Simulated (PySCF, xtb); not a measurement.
Al2(mu-NH2)2(H)4 (Al₂H₈N₂), SMILES [AlH2][NH2].[AlH2][NH2] (of the two monomers; the molecule is their bridged dimer), neutral, multiplicity 1.

GFN2-xTB (xtb) at its own geometry gives an orbital gap of 5.75 eV and a dipole moment of 0.91 D.

The structure is a stationary point at PBE0-D3(BJ)/def2-SVP. The isomer is the one that the SMILES or the coordinates give; other isomers of the formula were not compared.

What does B3LYP/def2-TZVP in PySCF give? (An estimate is asked for; the answer gives what the named calculation found.)

gap 7.30 eV (levels -7.78 and -0.48 eV), dipole 0.00 D.
